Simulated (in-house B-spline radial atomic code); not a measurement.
# RPA and G0W0 on LDA VWN5: the bohrium ion Bh⁷⁺

Configuration [Rn] 5f14, mean-field start LDA VWN5. Computed with an all-electron radial atomic-structure program (B-spline basis): all electrons, scalar-relativistic (spin-free one-electron X2C), finite nucleus, each spin shell either full or empty, empty states to l = 9 with an (l + 1/2)⁻⁴ tail; G0W0 by contour deformation at full frequency.

Without the two-electron picture change, the correlation of inner shells comes somewhat too large for so heavy an element.

Command:
```bash
python run_gw.py task.json out
```
Settings (radii: box in bohr, nucleus in fm):
```
Z                        107
electrons                100
configuration            [Rn] 5f14
hamiltonian              x2c
method                   lda,vwn
lmax                     9
rms_radius               5.97332
spin_polarised           False
box_radius               8.41
intervals                65
```

Time taken, with all properties: 8.8 s on 1 thread of Arm Neoverse N1 (shared host).

Energies (hartree):

| term | value |
| --- | --- |
| mean-field total | -41530.31538 |
| Hartree-Fock functional on these orbitals | -41540.51587 |
| direct second order | -11.264 |
| second-order exchange | 2.7007 |
| SOSEX correction | 2.5552 |

**Question.** What is the RPA correlation energy, and what remains with SOSEX?

**Answer.** RPA gives -9.9342 hartree (-2.7 eV per electron); RPA + SOSEX gives -7.379, and the second-order doubles -8.5631 hartree (no singles). RPA lacks exchange-type terms and so overcorrelates at short range.

Quasi-particle levels (eV):

| level | occupied | mean field | Σx - vxc | Σc | QP weight | G0W0 |
| --- | --- | --- | --- | --- | --- | --- |
| 5f | yes | -122.49 | -12.96 | ? | ? | ? |
| 6p | yes | -128.55 | -8.70 | -0.98 | 0.968 | -138.23 |
| 6d | no | -80.61 | 8.26 | -1.87 | 0.977 | -74.22 |

G0W0 = mean field + (Σx - vxc) + Σc, with Σc (partial-wave tail included) taken at the quasi-particle energy. Only the outer levels were computed. Levels of low weight are left out.

**Question.** Where does G0W0 put 5f?

**Answer.** At -134.24 eV, with Σc = 1.21 eV and a quasi-particle weight of 0.953. The tabulated removal energy is 134 ± 2.1 eV (NIST, tabulated theory); the calculation leaves out spin-orbit coupling, Breit and QED terms, and what these don't explain is the method's own error.
